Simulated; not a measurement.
A CCSD(T) single point on C₆H₅Cu, SMILES `[Cu][c]1ccccc1`.

```yaml
crystal:
  periodic: [false, false, false]
  atoms:
    - {symbol: Cu, position_ang: [-0.828391, -3.067373, -0.602321]}
    - {symbol: C, position_ang: [-0.341429, -1.280794, -0.249314]}
    - {symbol: C, position_ang: [-0.633052, -0.685563, 0.979434]}
    - {symbol: C, position_ang: [-0.274465, 0.631113, 1.240200]}
    - {symbol: C, position_ang: [0.383611, 1.379314, 0.276268]}
    - {symbol: C, position_ang: [0.680755, 0.803358, -0.949299]}
    - {symbol: C, position_ang: [0.321622, -0.513414, -1.208824]}
    - {symbol: H, position_ang: [-1.146958, -1.245525, 1.753277]}
    - {symbol: H, position_ang: [-0.511663, 1.072605, 2.202616]}
    - {symbol: H, position_ang: [0.663724, 2.406974, 0.479318]}
    - {symbol: H, position_ang: [1.195492, 1.380453, -1.710501]}
    - {symbol: H, position_ang: [0.567656, -0.936348, -2.176854]}
basis:
  gaussian: {orbitals: def2-TZVPP}
correlation: {method: ccsd_t, frozen_orbitals: {C: 1, Cu: 9, H: 0}}
output: {orbitals: {seedname: orbitals}}
```

```sh
$ dft run in.yaml --threads 2 --pin off --events-out ev --progress --plain --max-ram 32768MiB --backend cuda --devices 0, --max-vram 18GiB
```

Output of the program, abridged:

```
Functional definition: HF
2005 factors; integrals over basis functions are off by at most 1.0e-3 eV
mean field evaluation 1: about -50853.1666 eV, gradient 7.2e1 eV
mean field evaluation 2: about -50853.5381 eV, gradient 7.1e1 eV
mean field evaluation 4: about -50860.4064 eV, gradient 8.8e0 eV
mean field evaluation 8: about -50860.6651 eV, gradient 9.4e-1 eV
mean field evaluation 16: about -50860.6731 eV, gradient 1.4e-6 eV
mean field -50860.67305773 eV, -1869.0952602692 hartree, gradient 1.5e-6 eV, S^2 0.000000; 0 other end points of the search recorded, 0 dependent functions left out; unrestricted orbitals would lower it
15 core orbitals not correlated: weight in the atoms' cores, before any rotation towards them, 1.000 or more for the frozen orbitals, at most 0.000 for the correlated occupied ones
reference -50860.67305773 eV, -1869.0952602692 hartree; 20, 20 occupied and 285, 285 virtual orbitals, 2005 factors
second order -39.88987215 eV of doubles, -0.00000000 eV of singles
cycle   1  -36.52789439 eV  change     3.4e0 eV  update   2.2e-1
cycle   2  -37.96312750 eV  change    -1.4e0 eV  update   1.4e-1
cycle   3  -38.36307429 eV  change   -4.0e-1 eV  update   4.8e-2
cycle   4  -38.39883269 eV  change   -3.6e-2 eV  update   2.5e-2
cycle   5  -38.36817230 eV  change    3.1e-2 eV  update   1.6e-2
cycle   6  -38.36773763 eV  change    4.3e-4 eV  update   9.7e-3
cycle   7  -38.37465401 eV  change   -6.9e-3 eV  update   5.6e-3
cycle   8  -38.37157553 eV  change    3.1e-3 eV  update   2.9e-3
cycle   9  -38.37100171 eV  change    5.7e-4 eV  update   1.2e-3
cycle  10  -38.37375367 eV  change   -2.8e-3 eV  update   7.4e-4
cycle  11  -38.37290917 eV  change    8.4e-4 eV  update   3.5e-4
cycle  12  -38.37234653 eV  change    5.6e-4 eV  update   1.4e-4
cycle  13  -38.37270438 eV  change   -3.6e-4 eV  update   5.5e-5
cycle  14  -38.37258033 eV  change    1.2e-4 eV  update   2.7e-5
cycle  15  -38.37260566 eV  change   -2.5e-5 eV  update   1.5e-5
perturbative correction -2.06241531 eV, -0.0757923647 hartree
Total energy: -50901.10807870 eV, -1870.5812198821 hartree
```

Run time 30 s (2 threads of an AMD EPYC 7R13 on a shared host and a share of an NVIDIA H100 80 GB); peak host memory 1.4 GiB.

The correlation energy is -40.435 eV, 5.1 % of it from (T); the T1 diagnostic reads 0.0257.
